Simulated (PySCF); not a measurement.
Unrelated species, one level of theory. Method used: TDDFT wB97X-D/def2-SVPD, vertical, gas phase, core orbitals frozen in the response (PySCF 2.14.0, density-fitted response routines). Geometries: PBE0-D3(BJ)/def2-SVP; one conformer of each isolated species. Triplets are in the Tamm–Dancoff approximation. Atoms past krypton carry core potentials; spin–orbit coupling is left out.

Question: Rank by computed HOMO–LUMO gap, lowest first.
A. `CC[NH][SnH3]`
B. `C=CO[C@@H](CC)C`
C. `C[NH2+][BH2-]N`
D. `CO/C=C\C(C)C`
E. `C(C)(Br)(C)C`
F. `C#[C][SnH3]`

Answer: A (9.91 eV), C (10.05 eV), D (10.43 eV), B (10.76 eV), E (11.12 eV), F (11.34 eV).

```json
{"SMILES": "[H][Sn]([H])([H])[NH]CC", "gap (eV)": "9.91", "α (au)": "75.8", "T1 (eV)": "4.98", "f (S1)": "0.030", "first f ≥ 0.01 (nm)": "226", "LUMO (eV)": "1.59", "S1 mainly": "H→L+1 (74%)"}
{"SMILES": "C[NH2+][BH2-]N", "gap (eV)": "10.05", "α (au)": "51.6", "T1 (eV)": "5.76", "f (S1)": "0.049", "first f ≥ 0.01 (nm)": "208", "LUMO (eV)": "1.89", "S1 mainly": "H→L (71%)"}
{"SMILES": "CO/C=C\\C(C)C", "gap (eV)": "10.43", "α (au)": "82.9", "T1 (eV)": "4.23", "f (S1)": "0.041", "first f ≥ 0.01 (nm)": "196", "LUMO (eV)": "2.34", "S1 mainly": "H→L (74%)"}
{"SMILES": "C=CO[C@H](C)CC", "gap (eV)": "10.76", "α (au)": "79.0", "T1 (eV)": "–", "f (S1)": "0.049", "first f ≥ 0.01 (nm)": "184", "LUMO (eV)": "2.32", "S1 mainly": "H→L (51%)"}
{"SMILES": "CC(C)(C)Br", "gap (eV)": "11.12", "α (au)": "73.0", "T1 (eV)": "5.43", "f (S1)": "0.000", "first f ≥ 0.01 (nm)": "160", "LUMO (eV)": "1.48", "S1 mainly": "H-1/H→L (≥93%)"}
{"SMILES": "[H][Sn]([H])([H])[C]#C", "gap (eV)": "11.34", "α (au)": "62.5", "T1 (eV)": "5.11", "f (S1)": "0.000", "first f ≥ 0.01 (nm)": "149", "LUMO (eV)": "1.39", "S1 mainly": "H-1/H→L+1/L+2 (≥77%)"}
```

H and L stand for HOMO and LUMO; a dash means that no computed state gives the value. A slash joins orbitals within 0.01 eV of each other, whose weights are summed (≥ marks a lower bound).

- `[H][Sn]([H])([H])[NH]CC`: Löwdin shares by element: HOMO nitrogen 60%, carbon 17%, tin 8% (atoms not listed hold the other 16%); LUMO tin 56%, hydrogen 30% or more.
- `C[NH2+][BH2-]N`: Löwdin shares by element: HOMO nitrogen 62% or more, hydrogen 12% or more, boron 11%; LUMO boron 28%, hydrogen 22% or more, carbon 19% (atoms not listed hold the other 31%).
- `CO/C=C\C(C)C`: Löwdin shares by element: HOMO carbon 55% or more, oxygen 25% (atoms not listed hold the other 21%); LUMO carbon 40% or more, hydrogen 15% or more (atoms not listed hold the other 46%).
- `C=CO[C@H](C)CC`: Löwdin shares by element: HOMO carbon 59% or more, oxygen 25% (atoms not listed hold the other 16%); LUMO carbon 37% or more, hydrogen 7% or more (atoms not listed hold the other 56%).
- `CC(C)(C)Br`: Löwdin shares by element: HOMO (one of a set within 0.03 eV) bromine 83%, carbon 11% or more; LUMO bromine 58%, carbon 25% or more (atoms not listed hold the other 17%).
- `[H][Sn]([H])([H])[C]#C`: Löwdin shares by element: HOMO (one of a set within 0.03 eV) carbon 80%, tin 8%, hydrogen 5% or more; LUMO tin 60%, hydrogen 31% or more.

Timing: 6 timed runs behind this (TDDFT wB97X-D/def2-SVPD; inputs of 7 to 19 atoms) took 14 to 90 s of wall time each (median 52 s), on one thread of Arm Neoverse V1 (where recorded). Some hosts were shared, so the times are rough.
